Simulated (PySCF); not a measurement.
Telling isomers of C₈H₅NO apart by NMR

Level of theory: GFN2-xTB structure, shielding tensors at PBE0/pcSseg-1 (GIAO), in PySCF (a single conformation, no solvent model, non-relativistic Hamiltonian, fast rotation and ring inversion assumed for equivalent nuclei).

References, each an isolated molecule treated in the same way: ¹H (31.72 ppm), ¹³C (186.93 ppm) against TMS. Where no couplings were computed, multiplicities follow the n + 1 count of equivalent neighbours, and m marks all less simple cases (inequivalent or close neighbours, rings, F or P nearby). Shifts are as computed. Against solution values, carbons near 30 ppm lie about +3 ppm off and those near 130 ppm about +5 ppm. Of 1211 compounds with measured shifts, 218 miss one by over three times the rms of a fit or turn the order of signals round; such compounds aren't used in these exercises.

(1) Tabulate the signals of `N#Cc1cccc(C=O)c1`, `N#CC(=O)c1ccccc1`, `C#CC(=O)c1ccccn1` and their relative energies.

(2) What is the quickest way to tell N#Cc1cccc(C=O)c1 from N#CC(=O)c1ccccc1?

(3) What is the quickest way to tell N#CC(=O)c1ccccc1 from C#CC(=O)c1ccccn1?

(4) What is the quickest way to tell N#Cc1cccc(C=O)c1 from C#CC(=O)c1ccccn1?

Answers

(1) 
```tsv
SMILES	carbon types	δC	δH	E rel. (kcal/mol)
N#Cc1cccc(C=O)c1	3×C 5×CH	194.6, 145.0, 142.2, 141.1, 140.1, 134.9, 123.5, 119.1	10.23 (s, 1H), 8.82 (s, 1H), 8.16 (d, 1H), 8.06 (m, 1H), 7.97 (m, 1H)	0.0
N#CC(=O)c1ccccc1	3×C 5×CH	174.9, 142.9, 140.4, 137.8, 134.8, 117.7	8.69 (d, 2H), 8.06 (m, 1H), 7.94 (m, 2H)	3.7
C#CC(=O)c1ccccn1	3×C 5×CH	182.9, 159.2, 154.9, 142.6, 132.8, 128.9, 96.0, 85.5	9.14 (d, 1H), 8.51 (d, 1H), 8.15 (m, 1H), 7.62 (m, 1H), 3.24 (s, 1H)	40.3
```

Energies are electronic energies at PBE0/pcSseg-1 on these geometries, without zero-point or thermal terms, each for the one conformer computed, which needn't be the lowest.

(2) Count the carbon signals: 8 against 6. The first has an aldehyde carbonyl carbon (CH) at 194.6 ppm, the second an acyl cyanide carbonyl carbon (C) at 174.9 ppm. In the proton spectra the most deshielded non-exchanging signals are 10.23 (s, 1H) and 8.69 (d, 2H).

(3) Count the carbon signals: 6 against 8. The first has a nitrile carbon (C) at 117.7 ppm, the second a terminal alkyne carbon (CH) at 96.0 ppm. Their most deshielded carbons lie at 174.9 and 182.9 ppm. In the proton spectra the most deshielded non-exchanging signals are 8.69 (d, 2H) and 9.14 (d, 1H).

(4) Both give the same number of carbon signals, with the same numbers of each carbon type, so the positions decide. The first has an aldehyde carbonyl carbon (CH) at 194.6 ppm, the second a carbonyl carbon of an ynone (C) at 182.9 ppm. In the proton spectra the most deshielded non-exchanging signals are 10.23 (s, 1H) and 9.14 (d, 1H).

Run times: 3 timed runs behind this (PBE0/pcSseg-1 NMR shielding; inputs of 15 atoms) took 30 to 81 s of wall time each, on one thread (processor not recorded).
